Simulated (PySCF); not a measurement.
Intended: formaldehyde (CH$_{2}$O), singlet, at a GFN2-xTB geometry, SCAN/aug-cc-pVDZ run with PySCF.

The PySCF input:
```python
from pyscf import gto, scf, dft

mol = gto.Mole()
mol.atom = '''
O 
C  1 1.192081
H  2 1.103121 1 122.808875
H  2 1.103121 3 114.382251 1 180.000000
'''
mol.basis = 'aug-cc-pvdz'
mol.charge = 0
mol.spin = 0
mol.verbose = 3
mol.build()

mf = dft.RKS(mol)
mf.xc = 'scan'
mf.disp = 'd3-bj'
mf.kernel()
mf.analyze()
```

What the program printed (banner, timings and long lists left out):

```
Traceback (most recent call last):
  File "input.py", line 19, in <module>
  File "<string>", line 2, in kernel
  File "site-packages/pyscf/scf/hf.py", line 2099, in scf
  File "site-packages/pyscf/scf/hf.py", line 133, in kernel
  File "site-packages/pyscf/scf/hf.py", line 311, in energy_tot
  File "site-packages/pyscf/scf/dispersion.py", line 256, in check_disp
ValueError: Unknown dispersion version d3-bj.
```

Problem. Diagnose this run.

Solution. The dispersion key is misspelt. The run stops with an error: `ValueError: Unknown dispersion version d3-bj.`. Mend: drop it, as the mended run does, or spell it d3bj.
```diff
 mf.xc = 'scan'
-mf.disp = 'd3-bj'
 mf.kernel()
```
The mended run converges to -114.46760 Eh.
